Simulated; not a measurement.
Results of a calculation; reference values are marked as such.
Bh, 107 electrons, occupied as [Rn] 5f14 6d5 7s2. Code: a radial shooting solver on a logarithmic mesh with Libxc functionals. Model: scalar-relativistic Kohn-Sham, r2SCAN, spin-polarised, spherical densities, finite nucleus; open shells are filled with parallel spins first (spin-orbit coupling, left out, can overturn this in heavy ions); meta-GGA in the generalised Kohn-Sham scheme; Fermi nuclear charge, rms radius 5.97 fm (estimated from 0.836 A^(1/3) + 0.57 fm).

Radial electron density D(r) = 4 pi r^2 rho(r):

```
   r/bohr * D(r) (the largest magnitude, 221, reaches the edge; | marks zero)
0.0007524 |        *
 0.001036 |            *
 0.001427 |                 *
 0.001949 |                       *
 0.002685 |                              *
 0.003697 |                                    *
 0.005051 |                                       *
 0.006956 |                                        *
 0.009579 |                                    *
  0.01309 |                                  *
  0.01802 |                                     *
  0.02482 |                                                *
   0.0339 |                                                      *
  0.04669 |                                               *
   0.0643 |                                           *
  0.08784 |                                                    *
    0.121 |                                               *
   0.1666 |                                   *
   0.2276 |                                         *
   0.3134 |                           *
   0.4282 |               *
   0.5897 |               *
    0.812 |         *
    1.109 |    *
    1.528 |  *
    2.104 |*
    2.874 |*
    3.958 *
    5.451 *
    7.447 *
    10.26 *
```

D(r) has 5 maxima, at r = 0.00602, 0.0336, 0.0967, 0.229, 0.531 bohr, and minima at 0.0133, 0.0594, 0.165, 0.446 bohr, inside which lie 1.78, 10.57, 30.20, 62.91 electrons.

Timing: the calculation behind this took 0.29 s of wall time on one thread (processor not recorded).
